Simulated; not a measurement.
Reactions of `[NH2][AlH][N]([SiH3])[SiH3]`.

Gas-phase electronic energies from the program, PBE0-D4/def2-TZVP geometries. CBS: MP2 limit from def2 TZ/QZ plus the TZ coupled-cluster correction, frozen cores. This one scheme is used for every species. DFT in def2-TZVPP. B3LYP here is the variant with VWN-RPA as its local correlation; programs differ in this. For Br, Se outer-core shells are correlated without core-valence functions, which leaves a few kJ/mol of doubt a bond. Scalar relativity is left out up to krypton. Each species was taken in one conformer, which may not be the lowest.

```
                                                                             reaction  ωB97M-V (kJ/mol)  MP2/CBS(def2) (kJ/mol)  B3LYP-D4 (kJ/mol)  r2SCAN-D4 (kJ/mol)  CCSD(T)/CBS(def2) (kJ/mol)
`[NH2][AlH][N]([SiH3])[SiH3]` + `CC=[Se]` → `[NH2][AlH][CH2]C=[Se]` + `[SiH3]N[SiH3]`                79                      83                 77                  74                          85
             `[NH2][AlH][N]([SiH3])[SiH3]` + HBr → `[NH2][AlH][Br]` + `[SiH3]N[SiH3]`               -65                     -67                -63                 -66                         -65
                 `[NH2][AlH][N]([SiH3])[SiH3]` + H₂ → `[NH2][AlH2]` + `[SiH3]N[SiH3]`                83                      95                 83                  89                          87
            `[NH2][AlH][N]([SiH3])[SiH3]` + `BS` → `B[S][AlH][NH2]` + `[SiH3]N[SiH3]`                 5                       1                  5                   4                           3
```

Largest T1 diagnostic: 0.017, for `[NH2][AlH][CH2]C=[Se]`.

Wall-clock times of runs on species here (2 to 14 atoms): PBE0-D4/def2-TZVPP single point (10 runs), 0.05 to 8 s each; PBE0-D4/def2-TZVP vibrational analysis (9 runs), 0.15 s to 6.6 min each. They ran on 2 to 4 threads of various AMD EPYC and Arm Neoverse processors (where recorded). Some hosts were shared, and the program was a development build.
